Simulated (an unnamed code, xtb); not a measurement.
# Relative energy of two structures of F2GeH3OSi+

We compare a, a singlet given by its coordinates, with b, `F[SiH](F)[OH+][GeH]`, a singlet. Both are isolated ions in the gas phase, relaxed with B3LYP-D3(BJ)/def2-SVP; the shapes shown needn't be the lowest conformers.

a (Å):

```xyz
8

F    -1.9562   -1.6751   -0.0587
F    -2.0580    0.0201    2.2394
Ge   -0.6433   -0.8115    1.6977
O    -0.7263    0.3760   -0.1796
Si   -1.8975   -0.4202   -1.1542
H    -3.1767    0.3010   -1.1790
H    -1.3161   -0.9017   -2.4140
H    -0.4428    1.3002   -0.2866
```

Close contacts (Å): F1–Si5 1.67, F2–Ge3 1.73, Ge3–O4 2.22, O4–Si5 1.72, O4–H8 0.97, Si5–H6 1.47, Si5–H7 1.47.

b (Å):

```xyz
8

F    -1.0652   -2.1884   -0.8864
F    -1.6601    0.0548    0.3605
Ge    0.2799   -0.6528    2.8546
O     0.5772   -1.0446    0.8500
Si   -0.5523   -0.7490   -0.4547
H     0.1067   -0.0057   -1.5225
H     1.4046   -1.5144    0.6333
H     1.7085   -1.3355    3.0730
```

Q: Which of the two would you expect CCSD(T)/def2-SVP + ΔMP2/def2-TZVPP electronic energies to favour?

A: Not settled: CCSD(T)/def2-SVP + ΔMP2/def2-TZVPP gives E(b) − E(a) = −25.1 kJ/mol, but this leans on the basis-set step: CCSD(T) alone gives −3.6 kJ/mol.

The same difference at several levels:

```tsv
level	geometry	E(b) − E(a) (kJ/mol)	departure from the last row (kJ/mol)	job, with rough time for the two
B3LYP-D3(BJ)/def2-SVP	B3LYP-D3(BJ)/def2-SVP	+10.4	+35.5	optimisation, 39 s
HF/def2-SVP	B3LYP-D3(BJ)/def2-SVP	−14.7	+10.4	part of the CCSD(T) run
MP2/def2-SVP	B3LYP-D3(BJ)/def2-SVP	−0.6	+24.5	part of the CCSD(T) run
CCSD(T)/def2-SVP	B3LYP-D3(BJ)/def2-SVP	−3.6	+21.6	single point
CCSD(T)/def2-SVP + ΔMP2/def2-TZVPP	B3LYP-D3(BJ)/def2-SVP	−25.1		single point, 21 s
```

B3LYP-D3(BJ)/def2-SVP puts the two in the other order. MP2/def2-SVP finds them nearly level. The largest departure from CCSD(T)/def2-SVP + ΔMP2/def2-TZVPP is that of B3LYP-D3(BJ)/def2-SVP, 35.5 kJ/mol. Levels run at GFN2-xTB geometries aren't shown. The last row adds to CCSD(T) the change of the MP2 difference between the two basis sets, here −21.6 kJ/mol, a large step that makes the value less sure.

With harmonic frequencies from B3LYP-D3(BJ)/def2-SVP (ideal gas, rigid rotor, one conformer each, 298.15 K, 1 atm): on the last row, ΔE + ΔZPE = −25.6 kJ/mol. A mode under 50 cm⁻¹ makes harmonic enthalpies and free energies unreliable, so none is given.

The correlated steps freeze 17 core orbitals; the filled d shell of Ge is correlated, in a basis made for valence electrons. Run with the unnamed code; the last row on 2 threads of Intel(R) Xeon(R) 6975P-C (Granite Rapids) on a shared host.
